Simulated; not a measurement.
Reactions of C2H7AlBF, SMILES `FBC[CH2][AlH2]`.

Gas-phase electronic energies from the program, PBE0-D4/def2-TZVP geometries. CCSD(T)/CBS adds triple-zeta CCSD(T) − MP2 to the extrapolated MP2 energy (def2 sets, frozen cores). This one scheme is used for every species, atoms too. Double bonds are as drawn, so ΔE can hold a change between cis and trans. DFT in def2-TZVPP. Open shells (•) are unrestricted, without spin–orbit coupling. Spin–orbit coupling would lower the free atoms: a little for Al, B, C, F. For Se outer-core shells are correlated without core-valence functions, so the limit isn't a true one: a few kJ/mol of doubt a bond, and 10 to 20 or more in all where bonds break to atoms. Scalar relativity is left out up to krypton. One conformer a species, not always the lowest. Close contacts that the SMILES don't draw, and that count in the energies: Al···N 2.27 Å in `BNC[CH2][AlH2]`.

| reaction | HF/CBS(def2) (kJ/mol) | PBE0-D4 (kJ/mol) |
| --- | --- | --- |
| `FBC[CH2][AlH2]` + `CC[SeH]` → `CC[Se]BF` + `C[CH2][AlH2]` | -72 | -72 |
| `FBC[CH2][AlH2]` + `N=CO` → `O/C=N/[CH2][AlH2]` + `CBF` | 3 | 12 |
| `FBC[CH2][AlH2]` + `BN` → `BNC[CH2][AlH2]` + `BF` | 45 | 48 |
| `FBC[CH2][AlH2]` + `[SiH3][SiH3]` → `FB[SiH2][SiH3]` + `C[CH2][AlH2]` | 26 | 26 |
| `FBC[CH2][AlH2]` + CH₃OH → `COCBF` + `[CH3][AlH2]` | 11 | 30 |
| `FBC[CH2][AlH2]` + `N=CO` → `O/C=N/BF` + `C[CH2][AlH2]` | -99 | -88 |
| `FBC[CH2][AlH2]` + `BO` → `BO[CH2][AlH2]` + `CBF` | 27 | 45 |
| `FBC[CH2][AlH2]` + H–F → `FBCF` + `[CH3][AlH2]` | 8 | 42 |
| `FBC[CH2][AlH2]` + H₂O → `OCCBF` + `[AlH3]` | 37 | 68 |
| `FBC[CH2][AlH2]` → Al• + B• + 2 C• + F• + 7 H• | 3351 | 4362 |

Give the CCSD(T)/CBS values in the same order. (Best estimate.)

Computed: -73, 14, 46, 30, 32, -82, 47, 49, 72, 4352 kJ/mol.

Largest T1 diagnostic: 0.018, for Al•.

Wall times of runs on species here (2 to 14 atoms): PBE0-D4/def2-TZVPP single point (23 runs), 0.15 to 5.5 s each on 2 to 4 threads; CCSD(T)/def2-TZVPP single point (23 runs), 0.25 s to 5.1 min each on 2 to 4 threads; PBE0-D4/def2-TZVP relaxation (23 runs), 0.76 to 57 s each on 2 to 4 threads; PBE0-D4/def2-TZVP vibrational analysis (17 runs), 0.8 s to 2.8 min each on 2 threads. They ran on various AMD EPYC, Arm Neoverse and Intel Xeon processors (where recorded). Some hosts were shared with other jobs. The program was a development build.
